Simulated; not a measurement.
Values are calculated unless marked as measured or tabulated.
Species: neutral livermorium. Configuration: [Rn] 5f14 6d10 7s2 7p4 (a chosen configuration; the ground configuration is not known). Level of theory: scalar-relativistic Kohn-Sham, PBE, spin-polarised, spherical densities, finite nucleus; open shells are filled with parallel spins first (spin-orbit coupling, left out, can overturn this in heavy ions); Fermi nuclear charge, rms radius 6.12 fm (estimated from 0.836 A^(1/3) + 0.57 fm) (a radial shooting solver on a logarithmic mesh with Libxc functionals).

Normalised radial functions P(r) = r R(r), r in bohr:

r	6d down
0.0005966	0.0000
0.0008216	0.0000
0.001131	0.0001
0.001558	0.0001
0.002146	0.0003
0.002955	0.0007
0.00407	0.0015
0.005604	0.0033
0.007718	0.0072
0.01063	0.0155
0.01464	0.0322
0.02016	0.0634
0.02776	0.1155
0.03823	0.1876
0.05264	0.2545
0.07192	0.2534
0.09904	0.1062
0.1364	-0.1742
0.1878	-0.3574
0.2587	-0.1437
0.3562	0.3501
0.4906	0.4861
0.6756	-0.0673
0.9303	-0.7738
1.281	-0.9829
1.764	-0.6952
2.43	-0.3150
3.346	-0.0919
4.608	-0.0159
6.346	-0.0014
8.739	0.0000

6d down: eigenvalue -26.205 eV, 3 radial nodes at r = 0.113, 0.285, 0.657 bohr, <r> = 1.40 bohr, 90 % of the charge inside 2.05 bohr.

Cost: the run behind this took 0.35 s of wall time on one thread (processor not recorded).
